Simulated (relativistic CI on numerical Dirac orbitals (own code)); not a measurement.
Energy levels of Db68+

Calculated at this level of theory: Dirac-Coulomb-Breit CI, orbitals from a KLI potential per configuration, QED by a radiative potential, unscaled Slater integrals (own radial code, finite nucleus).

CI space (outside the closed core [Ar] 3d10): 4s2.4p6.4d, 4s2.4p6.4f, 4s2.4p5.4d2, 4s2.4p5.4d.4f, 4s.4p6.4d2, 4s.4p6.4d.4f, 4s2.4p6.5s, 4s2.4p6.5p, 4s2.4p6.5d, 4s2.4p5.4d.5s, 4s2.4p6.5f, 4p6.4d2.4f, 4s.4p6.4f.5s, 4s2.4p6.5g, 4s2.4p5.4d.5p, 4s2.4p5.4d.5d, 4s.4p6.4d.5s, 4p6.4d3, 4p5.4d4, 4p5.4d3.4f, 4p6.4d.4f2, 4p6.4f3, 4p5.4d2.4f2, 4p5.4d.4f3, 4p6.4f2.5s, 4s.4p6.4f2, 4s.4p5.4f3, 4s.4p6.4f.5p, 4s.4p5.4f2.5p, 4p6.4f2.5p. Double excitations out of closed p, d and f shells are left out; levels of such configurations are missing from the list, as are those of other unlisted configurations, and high levels can miss mixing partners. These lack a partner that the ground configuration has and come out too high: 4s2.4p5.4d.5s, 4s2.4p5.4d.5p, 4s2.4p5.4d.5d, 4s2.4p6.5d, 4s2.4p6.5f.

The lowest level is 4s2.4p6.4d 2D_3/2, with 100 % of that term; Hund's rules for 4s2.4p6.4d give 2D with J = 3/2, in agreement.

```tsv
No.	Configuration	Term	J	E (eV)	%	jj configuration (%)
1	4s2.4p6.4d	2D	3/2	0.000	100	4d3/2 (100)
2	4s2.4p6.4d	2D	5/2	118.823	100	4d5/2 (100)
3	4p5.4d2(3F)	4D°	3/2	271.782	34	4p3/2^3 4d3/2^2 (100)
4	4p5.4d2(3F)	4D°	1/2	275.673	77	4p3/2^3 4d3/2^2 (97)
5	4p5.4d2(3F)	4F°	5/2	278.200	32	4p3/2^3 4d3/2^2 (99)
6	4p5.4d2(3F)	2G°	7/2	279.600	35	4p3/2^3 4d3/2^2 (100)
7	4p5.4d2(1S)	2P°	3/2	294.717	36	4p3/2^3 4d3/2^2 (99)
8	4p5.4d2(3F)	4D°	5/2	385.363	47	4p3/2^3 4d3/2 4d5/2 (99)
9	4p5.4d2(3F)	4G°	9/2	390.152	69	4p3/2^3 4d3/2 4d5/2 (100)
10	4p5.4d2(3F)	4F°	7/2	392.061	42	4p3/2^3 4d3/2 4d5/2 (99)
11	4p5.4d2(3F)	4D°	3/2	395.723	47	4p3/2^3 4d3/2 4d5/2 (99)
12	4p5.4d2(3P)	4P°	5/2	396.248	37	4p3/2^3 4d3/2 4d5/2 (99)
13	4p5.4d2(1G)	2H°	11/2	397.698	75	4p3/2^3 4d3/2 4d5/2 (100)
14	4p5.4d2(3F)	2G°	7/2	398.743	45	4p3/2^3 4d3/2 4d5/2 (99)
15	4p5.4d2(3P)	2S°	1/2	402.608	36	4p3/2^3 4d3/2 4d5/2 (100)
16	4p5.4d2(1G)	2G°	7/2	406.923	33	4p3/2^3 4d3/2 4d5/2 (99)
17	4p5.4d2(3P)	4D°	5/2	407.403	46	4p3/2^3 4d3/2 4d5/2 (99)
18	4p5.4d2(3P)	4S°	3/2	410.005	38	4p3/2^3 4d3/2 4d5/2 (99)
19	4p5.4d2(1G)	2G°	9/2	411.028	65	4p3/2^3 4d3/2 4d5/2 (100)
20	4p5.4d2(1G)	2F°	5/2	416.479	49	4p3/2^3 4d3/2 4d5/2 (61)
21	4p5.4d2(3F)	2D°	3/2	432.478	47	4p3/2^3 4d3/2 4d5/2 (99)
22	4p5.4d2(3P)	2P°	1/2	441.003	74	4p3/2^3 4d3/2 4d5/2 (97)
23	4s2.4p6.4f	2F°	5/2	469.270	60	4f5/2 (60)
24	4s2.4p6.4f	2F°	7/2	479.669	86	4f7/2 (86)
25	4p5.4d2(3F)	4G°	11/2	508.233	75	4p3/2^3 4d5/2^2 (100)
26	4p5.4d2(1D)	2D°	5/2	513.412	53	4p3/2^3 4d5/2^2 (100)
27	4p5.4d2(3F)	4F°	9/2	516.350	52	4p3/2^3 4d5/2^2 (100)
28	4p5.4d2(1D)	2F°	7/2	521.314	48	4p3/2^3 4d5/2^2 (95)
29	4p5.4d2(1D)	2P°	1/2	523.303	60	4p3/2^3 4d5/2^2 (100)
30	4p5.4d2(1S)	2P°	3/2	539.554	55	4p3/2^3 4d5/2^2 (100)
31	4p5.4d2(3F)	2F°	7/2	542.791	43	4p3/2^3 4d5/2^2 (91)
32	4p5.4d2(3P)	2P°	3/2	556.135	56	4p3/2^3 4d5/2^2 (98)
33	4p5.4d2(3F)	2D°	5/2	559.502	57	4p3/2^3 4d5/2^2 (98)
34	4s2.4p5.4d.4f	4G	5/2	700.010	83	4p3/2^3 4d3/2 4f5/2 (99)
35	4s2.4p5.4d.4f	2I	11/2	711.788	47	4p3/2^3 4d3/2 4f5/2 (100)
36	4s2.4p5.4d.4f	4G	7/2	713.074	36	4p3/2^3 4d3/2 4f5/2 (96)
37	4s2.4p5.4d.4f	4F	3/2	716.153	34	4p3/2^3 4d3/2 4f5/2 (99)
38	4s2.4p5.4d.4f	4D	1/2	716.870	63	4p3/2^3 4d3/2 4f5/2 (99)
39	4s2.4p5.4d.4f	4H	9/2	718.217	31	4p3/2^3 4d3/2 4f5/2 (100)
40	4s2.4p5.4d.4f	2D	5/2	718.560	29	4p3/2^3 4d3/2 4f5/2 (98)
41	4s2.4p5.4d.4f	2F	7/2	721.889	31	4p3/2^3 4d3/2 4f5/2 (100)
42	4s2.4p5.4d.4f	4F	3/2	726.576	68	4p3/2^3 4d3/2 4f5/2 (94)
43	4s2.4p5.4d.4f	4F	5/2	727.915	32	4p3/2^3 4d3/2 4f5/2 (96)
44	4s2.4p5.4d.4f	2H	9/2	732.995	39	4p3/2^3 4d3/2 4f5/2 (99)
45	4s2.4p5.4d.4f	4G	7/2	735.008	31	4p3/2^3 4d3/2 4f5/2 (98)
46	4s2.4p5.4d.4f	4P	1/2	736.754	45	4p3/2^3 4d3/2 4f5/2 (95)
47	4s2.4p5.4d.4f	2D	5/2	743.226	34	4p3/2^3 4d3/2 4f5/2 (99)
48	4s2.4p5.4d.4f	2P	3/2	744.685	28	4p3/2^3 4d3/2 4f5/2 (95)
49	4s2.4p5.4d.4f	4D	7/2	751.283	27	4p3/2^3 4d3/2 4f7/2 (98)
50	4s2.4p5.4d.4f	2H	11/2	754.985	38	4p3/2^3 4d3/2 4f7/2 (99)
51	4s2.4p5.4d.4f	4F	9/2	756.977	39	4p3/2^3 4d3/2 4f7/2 (97)
52	4s2.4p5.4d.4f	4I	13/2	760.051	49	4p3/2^3 4d3/2 4f7/2 (95)
53	4s2.4p5.4d.4f	4D	7/2	761.149	30	4p3/2^3 4d3/2 4f7/2 (98)
54	4s2.4p5.4d.4f	2F	5/2	761.179	40	4p3/2^3 4d3/2 4f7/2 (95)
55	4s2.4p5.4d.4f	2G	9/2	763.591	36	4p3/2^3 4d3/2 4f7/2 (98)
56	4s2.4p5.4d.4f	2F	5/2	768.143	51	4p3/2^3 4d3/2 4f7/2 (97)
57	4s2.4p5.4d.4f	4G	9/2	768.207	32	4p3/2^3 4d3/2 4f7/2 (96)
58	4s2.4p5.4d.4f	2G	7/2	769.987	41	4p3/2^3 4d3/2 4f7/2 (96)
59	4s2.4p5.4d.4f	2P	3/2	770.003	26	4p3/2^3 4d3/2 4f7/2 (97)
60	4s2.4p5.4d.4f	4H	11/2	772.257	37	4p3/2^3 4d3/2 4f7/2 (95)
61	4s2.4p5.4d.4f	2G	7/2	772.969	29	4p3/2^3 4d3/2 4f7/2 (97)
62	4s2.4p5.4d.4f	2D	3/2	774.365	46	4p3/2^3 4d3/2 4f7/2 (93)
63	4s2.4p5.4d.4f	4P	5/2	776.158	35	4p3/2^3 4d3/2 4f7/2 (99)
64	4s2.4p5.4d.4f	2P	1/2	777.562	48	4p3/2^3 4d3/2 4f7/2 (94)
65	4s2.4p5.4d.4f	4F	5/2	833.420	31	4p3/2^3 4d5/2 4f5/2 (98)
66	4s2.4p5.4d.4f	4F	7/2	835.042	39	4p3/2^3 4d5/2 4f5/2 (97)
67	4s2.4p5.4d.4f	4P	3/2	835.344	40	4p3/2^3 4d5/2 4f5/2 (99)
68	4s2.4p5.4d.4f	4H	11/2	837.384	43	4p3/2^3 4d5/2 4f5/2 (98)
69	4s2.4p5.4d.4f	4G	9/2	839.490	41	4p3/2^3 4d5/2 4f5/2 (96)
70	4s2.4p5.4d.4f	2F	5/2	841.264	37	4p3/2^3 4d5/2 4f5/2 (95)
```

Energies count from the lowest computed level; ° marks odd parity. Percentages are summed over parent terms; the parents shown are those of the largest component, closed shells are left out there. Filled j subshells are mostly left out of the jj labels.

The mean weight of the leading LS term, summed over parents, in these 70 levels is 47 %, and that of the leading jj configuration (from the same eigenvectors) 97 %, so jj coupling describes them better and the LS labels are nominal.

At this charge energies of transitions that change n are usually good to better than 1 %, and those within a shell (Δn = 0) to a few per cent.

LS names give the leading component of a level, which can be under half, so a name can repeat, a term be missing and a line seem to break the LS rules.

Cost: the calculation behind this took 16 s (wall time) on one thread of Intel Xeon Platinum 8375C (Ice Lake). The host was shared, so the time is rough.
